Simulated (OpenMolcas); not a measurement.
## Rn4+: CASPT2 settings compared

* Program: OpenMolcas 26.06
* Basis: ANO-RCC-VDZP [7s6p4d2f1g]
* Scalar Hamiltonian: DKH3, point nucleus
* Active space: 4 electrons in 4 orbitals (6s 6p)
* State averaging: 2S+1 = 3 even, 3 roots; 2S+1 = 1 even, 6 roots; 2S+1 = 5 odd, 1 root; 2S+1 = 3 odd, 9 roots; 2S+1 = 1 odd, 8 roots
* Spin-orbit coupling: state interaction with AMFI integrals over the reference wave functions, term energies averaged over their components

Methods on the same reference wave functions:
A. CASSCF
B. SS-CASPT2, IPEA 0.15 Eh, sigma1 regulariser 0.5 Eh (closed shells correlated: 5d)
C. SS-CASPT2, IPEA 0.35 Eh, real shift 0.5 Eh (closed shells correlated: 5d)
D. SS-CASPT2, IPEA 0.2 Eh, sigma2 regulariser 0.15 Eh (closed shells correlated: 5d)

Energies in cm-1 above 6s2 6p2 3P0.

```
              Level       A       B       C       D
        6s2 6p2 3P0     0.0     0.0     0.0     0.0
        6s2 6p2 3P1   34410   34130   34190   34140
 6s2 6p2 1D2 [52 %]   41660   40430   40360   40400
 6s2 6p2 3P2 [52 %]   80342   79240   79190   79220
        6s2 6p2 1S0   94081   94820   94660   94770
6s 6p3 5S* 2 [57 %]  130325  136750  137110  136330
6s 6p3 3D* 1 [55 %]  163102  155460  157420  154520
6s 6p3 3D* 2 [61 %]  172442  170860  172140  169920
       6s 6p3 3D* 3  184722  179250  181270  177870
       6s 6p3 3P* 0  196641  193660  194870  192930
```

Among B to D the level of the table that moves most is 6s 6p3 3D* 3, by 3400 cm-1 (lowest in D, highest in C). Moves below CASPT2's spread within the term are not significant.

From A to B the spin-free energies of the other terms of 6s2 6p2 shown, above 3P, scale by factors of 0.85 to 1.05.

The lowest spin-free term lies below A's lowest term by 0.378 hartree in B, 0.370 hartree in C, 0.376 hartree in D.

CASPT2 does not keep the components of a term degenerate, so their means are used; among the terms shown or strongly mixed into the levels shown the widest spread is 330 cm-1 (6s 6p3 3D*, C). Over all roots computed the reference weight is 0.89 to 0.95 in B, 0.84 to 0.95 in D; the roots of lowest weight are the least certain, and an intruder state may touch them. Terms of s pⁿ other than that of highest spin mix with s² pⁿ⁻² d, which this space lacks; all of them can be thousands of cm-1 off, and some have no real level of that name. Spin-orbit splittings of 6p shells tend to come out small when the coupling is added on scalar orbitals. The basis is small and was not contracted for so high a charge. Levels of configurations outside the active space are missing. Levels that lie high or do not pair safely by name in every column are left out.

A share in square brackets marks a mixed level and gives the weight of the term that names it, the lowest over the columns. * marks odd parity.

Cost: 4 timed runs behind this took 3.1 to 14 s of wall time each, on one thread (processor not recorded). Launch command: `OMP_NUM_THREADS=1 MOLCAS_MEM=2252 MOLCAS_PROJECT=a pymolcas a.inp > a.log`.
